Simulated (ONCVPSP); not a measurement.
**Building the ONCV potential for Sn (PBE, scalar-relativistic).**

The input file (ONCVPSP 4.0.1):

```
# ATOM AND REFERENCE CONFIGURATION
# atsym  z   nc   nv     iexc    psfile
  Sn 50.00    8    3        4      upf
#
#   n    l    f
    1    0    2.00
    2    0    2.00
    2    1    6.00
    3    0    2.00
    3    1    6.00
    3    2   10.00
    4    0    2.00
    4    1    6.00
    4    2   10.00
    5    0    2.00
    5    1    2.00
#
# PSEUDOPOTENTIAL AND OPTIMIZATION
# lmax
    2
#
#   l,   rc,      ep,       ncon, nbas, qcut
    0    1.50    0.00    5   10    4.50
    1    2.65    0.00    4    8    3.20
    2    0.40    0.00    3    8   21.90
#
# LOCAL POTENTIAL
# lloc, lpopt,  rc(5),   dvloc0
    4    2    0.35    1.00
#
# VANDERBILT-KLEINMAN-BYLANDER PROJECTORs
# l, nproj, debl
    0    2    3.70
    1    2    2.00
    2    1    3.20
#
# MODEL CORE CHARGE
# icmod, fcfact, rcfact
    3    3.50    1.10
#
# LOG DERIVATIVE ANALYSIS
# epsh1, epsh2, depsh
   -2.00    5.00    0.02
#
# OUTPUT GRID
# rlmax, drl
    6.00    0.01
#
# TEST CONFIGURATIONS
# ncnf
    4
# nvcnf
#   n    l    f
    3
    4    2   10.00
    5    0    2.00
    5    1    1.00
#
    3
    4    2   10.00
    5    0    2.00
    5    1    0.00
#
    3
    4    2   10.00
    5    0    1.00
    5    1    0.00
#
    3
    4    2   10.00
    5    0    1.00
    5    1    3.00
#
```

Command:

```bash
oncvpsp.x < Sn.dat > Sn.out
```

The program printed (shortened: citation, most of the input echo, consistency checks and plot data are left out):

```
ONCVPSP  (Optimized Norm-Conservinng Vanderbilt PSeudopotential)
scalar-relativistic version 4.0.1

#   n    l    f        energy (Ha)
    1    0    2.00    -1.0662547E+03
    2    0    2.00    -1.6096598E+02
    2    1    6.00    -1.4449653E+02
    3    0    2.00    -3.1062333E+01
    3    1    6.00    -2.5680795E+01
    3    2   10.00    -1.7397997E+01
    4    0    2.00    -4.9218508E+00
    4    1    6.00    -3.2964217E+00
    4    2   10.00    -9.4956597E-01
    5    0    2.00    -3.8767815E-01
    5    1    2.00    -1.3576403E-01

Reference configufation results
  iterations    25
  all-electron total energy (Ha)   -6.17720227D+03

Begin loop to  construct optimized pseudo wave functions
and semi-local pseudopoentials for all angular momenta

   Wellstate for l =  0  n =  7
     eigenvalue =   3.3123
     asymptotic potential =   3.8123
     half-point radius =  3.1832

Calculating optimized projector #   1

 for l=   0

    Fraction of norm inside rc  0.118201
    Optimizing pswf for qcut=   4.51 a_B^-1,  ecut=  10.15 Ha

optimize: ERROR ps0norm > uunorm, code will stop
```

The run stopped because the continuity conditions at rc already need more norm inside rc than the all-electron wave has, so norm conservation cannot be met.

The run took about 0.54 s on one core of a shared server CPU.
